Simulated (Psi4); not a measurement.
Intended: COS, charge -1, doublet, geometry from GFN2-xTB (a state made from the parent by changing its charge; the spin is typed, not shown lowest) (a gas-phase anion, which may not be bound at this level), MP2/def2-SVP in Psi4 1.11.

The Psi4 input:
```
memory 2 GB

molecule mol {
-1 2
O    -1.649078   -0.033362   -0.059417
C    -0.529494    0.417015    0.121200
S     1.023099   -0.139700   -0.015742
}

set {
  basis de2-svp
  reference uhf
}

energy('mp2')
print_variables()
```

It wrote (shortened):

```

Traceback (most recent call last):
  File "psi4", line 375, in <module>
  File "<string>", line 24, in <module>
  File "site-packages/psi4/driver/driver.py", line 533, in energy
  File "site-packages/psi4/driver/procrouting/proc.py", line 167, in select_mp2
  File "site-packages/psi4/driver/procrouting/proc.py", line 4366, in run_dfmp2
  File "site-packages/psi4/driver/procrouting/proc.py", line 1934, in scf_helper
  File "site-packages/psi4/driver/p4util/python_helpers.py", line 229, in _core_wavefunction_build
  File "site-packages/psi4/driver/p4util/python_helpers.py", line 169, in _pybuild_basis
  File "site-packages/psi4/driver/qcdb/libmintsbasisset.py", line 722, in pyconstruct
  File "site-packages/psi4/driver/qcdb/libmintsbasisset.py", line 976, in construct

psi4.driver.qcdb.exceptions.BasisSetNotFound: BasisSet::construct: Unable to find a basis set for atom 1 for key BASIS among:
  Shell Entries: ['O']
  Basis Sets: [('DE2-SVP', 'DE2-SVP', None)]
  File Path: tmptfyrwbhp, tmptfyrwbhp, basis
  Input Blocks:

Printing out the relevant lines from the Psithon --> Python processed input file:
    S     1.023099   -0.139700   -0.015742
    ""","mol")
    core.IO.set_default_namespace("mol")
    core.set_global_option("BASIS", "de2-svp")
    core.set_global_option("REFERENCE", "uhf")
--> energy('mp2')
    print_variables()

!----------------------------------------------------------------------------------!
!                                                                                  !
!  BasisSet::construct: Unable to find a basis set for atom 1 for key BASIS among: !
!   Shell Entries: ['O']                                                           !
!   Basis Sets: [('DE2-SVP', 'DE2-SVP', None)]                                     !
!   File Path: tmptfyrwbhp,         !
!     tmptfyrwbhp,                  !
!     basis                                          !
!   Input Blocks:                                                                  !
!                                                                                  !
!----------------------------------------------------------------------------------!

QcdbException BasisSetNotFound: BasisSet::construct: Unable to find a basis set for atom 1 for key BASIS among:
  Shell Entries: ['O']
  Basis Sets: [('DE2-SVP', 'DE2-SVP', None)]
  File Path: tmptfyrwbhp, tmptfyrwbhp, basis
  Input Blocks:
```

Problem. What went wrong, and how is it mended?

Solution. The basis name is misspelt as de2-svp. The program stops before any SCF cycle: `psi4.driver.qcdb.exceptions.BasisSetNotFound: BasisSet::construct: Unable to find a basis set for atom 1 for key BASIS among:`. Mend: type def2-SVP.
```diff
 set {
-  basis de2-svp
+  basis def2-svp
   reference uhf
```
The mended run converges to -510.46109 Eh.
